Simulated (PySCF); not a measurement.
Intended: HfO$_{2}$, charge +1, doublet, geometry from GFN2-xTB (such geometries of metal compounds can be far from the true shape) (the multiplicity is a formal guess) (core potentials on Hf), CASSCF(7,8)/def2-SVP (PySCF).

PySCF was given this input:
```python
from pyscf import gto, scf, mcscf
import numpy

mol = gto.Mole()
mol.atom = '''
    Hf    0.128040   -0.102617    0.125055
    O     0.522542    0.714429   -1.480369
    O    -1.674899    0.209120    0.354872
'''
mol.basis = 'def2-svp'
mol.ecp = {'Hf': 'def2-svp'}
mol.charge = 1
mol.spin = 1
mol.verbose = 4
mol.build()

mf = scf.ROHF(mol)
mf.kernel()
mc = mcscf.CASSCF(mf, 61, 7)
mc.fix_spin_(ss=0.75)
mc.kernel()
occ = numpy.linalg.eigvalsh(mc.fcisolver.make_rdm1(mc.ci, mc.ncas, mc.nelecas))[::-1]
ss = mc.fcisolver.spin_square(mc.ci, mc.ncas, mc.nelecas)[0]
print('natural occupations', occ.round(4), ' <S^2>', round(ss, 4))
```

The log (banner, timings and long lists left out):

```
SCF max_cycles = 50
direct_scf = True
direct_scf_tol = 1e-13
num. doubly occ = 13  num. singly occ = 1
Set gradient conv threshold to 3.16228e-05
init E= -183.722634593896
  HOMO = -0.634658008248223  LUMO = -0.332284729377374  gap/eV = 8.22800
cycle= 1 E= -196.551316281986  delta_E= -12.8  |g|= 0.871  |ddm|= 5.39
  HOMO = -0.355226934714818  LUMO = -0.316258969441979  gap/eV = 1.06037
cycle= 2 E= -196.505956954301  delta_E= 0.0454  |g|= 0.974  |ddm|= 1.02
  HOMO = -0.49637446518582  LUMO = -0.253649974165008  gap/eV = 6.60487
cycle= 3 E= -196.716151204828  delta_E= -0.21  |g|= 0.0854  |ddm|= 0.634
  HOMO = -0.481031032098077  LUMO = -0.25456803895144  gap/eV = 6.16237
cycle= 4 E= -196.719722009881  delta_E= -0.00357  |g|= 0.0226  |ddm|= 0.0893
  HOMO = -0.475088031203821  LUMO = -0.252716877256365  gap/eV = 6.05103
cycle= 5 E= -196.720540395367  delta_E= -0.000818  |g|= 0.0104  |ddm|= 0.0656
  HOMO = -0.473894588063732  LUMO = -0.252803907537171  gap/eV = 6.01618
cycle= 6 E= -196.720783827744  delta_E= -0.000243  |g|= 0.00543  |ddm|= 0.034
  HOMO = -0.47305627684884  LUMO = -0.252953750399008  gap/eV = 5.98929
cycle= 7 E= -196.720882656643  delta_E= -9.88e-05  |g|= 0.00279  |ddm|= 0.0224
  HOMO = -0.472832001770424  LUMO = -0.252805923219338  gap/eV = 5.98721
cycle= 8 E= -196.720918087059  delta_E= -3.54e-05  |g|= 0.00118  |ddm|= 0.0161
  HOMO = -0.472850041062692  LUMO = -0.252793346046989  gap/eV = 5.98805
cycle= 9 E= -196.720921638094  delta_E= -3.55e-06  |g|= 0.00154  |ddm|= 0.00507
  HOMO = -0.472879064967806  LUMO = -0.252791291297541  gap/eV = 5.98889
cycle= 10 E= -196.720922793742  delta_E= -1.16e-06  |g|= 0.000262  |ddm|= 0.00205
  HOMO = -0.472921792442698  LUMO = -0.252783369594496  gap/eV = 5.99027
cycle= 11 E= -196.720923056843  delta_E= -2.63e-07  |g|= 0.000395  |ddm|= 0.00104
  HOMO = -0.472932030821791  LUMO = -0.252785896842848  gap/eV = 5.99048
cycle= 12 E= -196.720923244255  delta_E= -1.87e-07  |g|= 0.000574  |ddm|= 0.000486
  HOMO = -0.472932442093978  LUMO = -0.252789215157655  gap/eV = 5.99040
cycle= 13 E= -196.720922967557  delta_E= 2.77e-07  |g|= 0.000179  |ddm|= 0.000966
  HOMO = -0.472946382210097  LUMO = -0.252782788915379  gap/eV = 5.99096
cycle= 14 E= -196.720922947628  delta_E= 1.99e-08  |g|= 4.61e-05  |ddm|= 0.000386
  HOMO = -0.472950373601041  LUMO = -0.252783824301275  gap/eV = 5.99104
cycle= 15 E= -196.720922948287  delta_E= -6.59e-10  |g|= 1.04e-05  |ddm|= 9.33e-05
  HOMO = -0.47295246067263  LUMO = -0.252784152149157  gap/eV = 5.99108
Extra cycle  E= -196.720922948417  delta_E= -1.3e-10  |g|= 5.92e-06  |ddm|= 1.79e-05
converged SCF energy = -196.720922948417
Traceback (most recent call last):
  File "input.py", line 21, in <module>
  File "site-packages/pyscf/mcscf/mc1step.py", line 870, in kernel
  File "site-packages/pyscf/mcscf/casci.py", line 878, in check_sanity
AssertionError
```

Find the mistake and give the fix.

The active space reaches past the basis. The run stops with an error: `AssertionError`. Mend: 8 orbitals.
```diff
 mf.kernel()
-mc = mcscf.CASSCF(mf, 61, 7)
+mc = mcscf.CASSCF(mf, 8, 7)
 mc.fix_spin_(ss=0.75)
```
The mended run converges to -196.87900 Eh.
